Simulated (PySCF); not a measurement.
These 6 structures share the formula [C3H8B]- (charge -1). Method: PySCF 2.14.0, PBE0-D3(BJ)/def2-SVP geometry optimisation, gas phase. One conformer each; no zero-point energy, no entropy. No frequencies were run at this level. Point groups hold within 0.08 Å.

**Question.** Order them by energy at this level, lowest first, and give relative energies in kcal/mol.
A. `[BH3-]C1CC1`
B. `[BH3-]C(=C)C`
C. `[BH3-]/C=C/C`
D. `[CH2:1]=[CH:2][BH2-:3][CH3:4]` (charge -1) with C1–C2–B3–C4 -125°
E. `[BH3-:1][CH2:2][CH:3]=[CH2:4]` (charge -1) with B1–C2–C3–C4 115°
F. `[BH3-]/C=C\C`

**Answer.** D (0.0), B (1.2), C (2.2), F (2.4), E (4.3), A (8.1).

As drawn, the highest has a three-membered ring, which the lowest lacks. Neighbours under 5.0 kcal/mol apart (C=C[BH2-]C and [BH3-]C(=C)C; [BH3-]C(=C)C and [BH3-]/C=C/C; [BH3-]/C=C/C and [BH3-]/C=C\C; [BH3-]/C=C\C and [BH3-]CC=C; others) can change places with a better method, another conformer or zero-point energy. [BH3-]/C=C/C and [BH3-]/C=C\C are stereoisomers, 0.2 kcal/mol apart in the conformers taken.

| SMILES | E (Eh) | E rel (kcal/mol) | dipole about centre of mass (D) | point group | A, B, C (MHz) |
| --- | --- | --- | --- | --- | --- |
| C=C[BH2-]C | -143.69100 | 0.0 | 2.84 | C1 | 21249, 3704, 3565 |
| [BH3-]C(=C)C | -143.68915 | 1.2 | 5.47 | Cs | 9021, 7748, 4431 |
| [BH3-]/C=C/C | -143.68743 | 2.2 | 7.74 | Cs | 32975, 3534, 3345 |
| [BH3-]/C=C\C | -143.68724 | 2.4 | 6.24 | Cs | 15485, 4848, 3898 |
| [BH3-]CC=C | -143.68415 | 4.3 | 6.40 | C1 | 20457, 4050, 3933 |
| [BH3-]C1CC1 | -143.67815 | 8.1 | 6.39 | Cs | 15171, 5962, 5281 |

**Question.** How do the relative energies change in single points at PBE0/pcSseg-1 (no added dispersion term) on the same geometries?

**Answer.** 
```
      SMILES  PBE0-D3(BJ)/def2-SVP (kcal/mol)  PBE0/pcSseg-1 (kcal/mol)  shift
  C=C[BH2-]C                              0.0                       0.0    0.0
[BH3-]C(=C)C                              1.2                       1.8   +0.6
[BH3-]/C=C/C                              2.2                       2.9   +0.7
[BH3-]/C=C\C                              2.4                       3.3   +0.9
  [BH3-]CC=C                              4.3                       4.8   +0.5
 [BH3-]C1CC1                              8.1                      10.0   +1.9
```

Each column counts from its own lowest isomer. The order is unchanged; the largest shift is 1.9 kcal/mol.

**Question.** As an exercise, what shares would exp(−E/RT) give at 2000 K from these electronic energies alone (no entropy, no degeneracies)?

**Answer.** RT = 3.974 kcal/mol: C=C[BH2-]C 30.0 %, [BH3-]C(=C)C 22.4 %, [BH3-]/C=C/C 17.0 %, [BH3-]/C=C\C 16.5 %, [BH3-]CC=C 10.2 %, [BH3-]C1CC1 3.9 %.

Wall times with 12 atoms in the input: PBE0/pcSseg-1 NMR shielding (5 runs), 4.9 to 6.4 s each; PBE0-D3(BJ)/def2-SVP geometry optimisation (5 runs), 9.5 to 14 s each. They ran on one thread (processor not recorded). Each time covers all that its run computed.
